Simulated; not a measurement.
A set of 12 reactions (ligand exchange), with CCSD(T)/CBS values in kJ/mol:

```tsv
reaction	ΔE
`OBCCl` + `C=N` → `C=NBCCl` + H₂O	37.6
`[CH3][AlH][SiH2]C` + HBr → `[CH3][AlH][SiH2]Br` + CH₄	-114.6
`C#C[SiH2]C=O` + H–F → `O=C[SiH2]F` + `C#C`	-89.3
`Cl[SiH]1CO1` + `N[SiH3]` → `[SiH3]N[SiH]1CO1` + HCl	17.9
`[CH3][Ga]([F])[F]` + `CCO` → `CC[O][Ga]([CH3])[F]` + H–F	19.8
`CO[Si](O)([SiH3])Br` + `OC(O)O` → `OC(O)O[SiH3]` + `CO[SiH](O)Br`	-88.1
`[BH2][SnH2][CH2]Cl` + NH₃ → `[BH2][SnH2][NH2]` + `CCl`	0.3
`C[SiH]([SiH3])[SeH]` + `[NH2][AlH2]` → `C[SiH]([SiH3])[NH][AlH2]` + H₂Se	15.4
`[SiH3]CBS` + `C=C=C(O)Cl` → `C=C=C(Cl)O[SiH3]` + `CBS`	-75.5
`[GeH3]/[CH]=C\Br` + `CBS` → `CB[S][GeH3]` + `C=CBr`	-48.7
`[CH3][Ga]([F])[F]` + NH₃ → `[NH2][Ga]([F])[F]` + CH₄	-33.3
`[SiH3][SiH]1CCS1` + `O[Si]Br` → `[SiH3]O[Si]Br` + `C1CS[SiH2]1`	-95.0
```

Gas-phase electronic energies from the program, PBE0-D4/def2-TZVP geometries. CCSD(T)/CBS adds triple-zeta CCSD(T) − MP2 to the extrapolated MP2 energy (def2 sets, frozen cores). This one scheme is used for every species. Functionals use def2-TZVPP. B3LYP here is the variant with VWN-RPA as its local correlation; programs differ in this. def2 core potentials past Kr. For Br, Ga, Ge, Se, Sn outer-core shells are correlated without core-valence functions, which leaves a few kJ/mol of doubt a bond. Scalar relativity is left out up to krypton. Each species was taken in one conformer, which may not be the lowest. Close contacts that the SMILES don't draw, and that count in the energies: Br···Al 2.67 Å in `[CH3][AlH][SiH2]Br`; Cl···B 2.10 Å in `[BH2][SnH2][CH2]Cl`.

Question: Give the mean, mean absolute and largest difference (level minus CCSD(T)/CBS, kJ/mol) for: PBE-D4, r2SCAN-D4, PBE0-D4, ωB97M-V, r2SCAN, PBE0, B3LYP, HF/def2-TZVPP, MP2/def2-TZVPP, CCSD(T)/def2-TZVPP, HF/def2-QZVPP, MP2/def2-QZVPP, SCS-MP2/def2-QZVPP, MP2/CBS(def2). (An estimate is asked.)

Answer: the program gave:
| level | mean | mean absolute | largest |
| --- | --- | --- | --- |
| PBE-D4 | 8.6 | 11.4 | 27.8 |
| r2SCAN-D4 | 1.9 | 4.5 | 10.4 |
| PBE0-D4 | 5.9 | 7.9 | 19.3 |
| ωB97M-V | 0.1 | 3.3 | 10.6 |
| r2SCAN | 2.0 | 4.7 | 12.5 |
| PBE0 | 6.0 | 7.5 | 18.4 |
| B3LYP | -0.8 | 6.1 | 18.3 |
| HF/def2-TZVPP | -10.9 | 20.2 | -64.4 |
| MP2/def2-TZVPP | -1.4 | 2.7 | -8.0 |
| CCSD(T)/def2-TZVPP | -0.3 | 2.7 | -5.9 |
| HF/def2-QZVPP | -11.7 | 21.2 | -65.1 |
| MP2/def2-QZVPP | -1.4 | 3.4 | -8.2 |
| SCS-MP2/def2-QZVPP | -3.7 | 5.0 | -12.4 |
| MP2/CBS(def2) | -1.0 | 4.2 | 8.5 |

The largest T1 diagnostic in the set is 0.015, for `C#C[SiH2]C=O` (customary mark 0.02).

CCSD(T)/CBS is a level of theory with its own doubt, and the functionals carry their triple-zeta basis error, so these figures describe this set and don't rank the functionals.

Wall-clock times of runs on species here (2 to 15 atoms): PBE-D4/def2-TZVPP single point (43 runs), 0.2 to 8.5 s each on 2 to 4 threads, plus one NVIDIA H100 GPU for 3 of the runs; r2SCAN-D4/def2-TZVPP single point (43 runs), 0.45 to 16 s each on 2 to 4 threads, plus one NVIDIA H100 GPU for 3 of the runs; CCSD(T)/def2-QZVPP single point (12 runs), 0.75 to 77 s each on 2 to 4 threads; wB97M-V/def2-TZVPP single point (43 runs), 0.55 to 30 s each on 2 to 4 threads, plus one NVIDIA H100 GPU for 3 of the runs; PBE0-D4/def2-TZVP relaxation (43 runs), 0.65 s to 2.2 min each on 2 to 4 threads, plus one NVIDIA H100 GPU for 4 of the runs; PBE0-D4/def2-TZVP vibrational analysis (31 runs), 0.8 s to 3.6 min each on 2 to 4 threads. They ran on various AMD EPYC, Arm Neoverse and Intel Xeon processors (where recorded). Some hosts and some GPUs were shared, so the times are rough. The program was a development build.
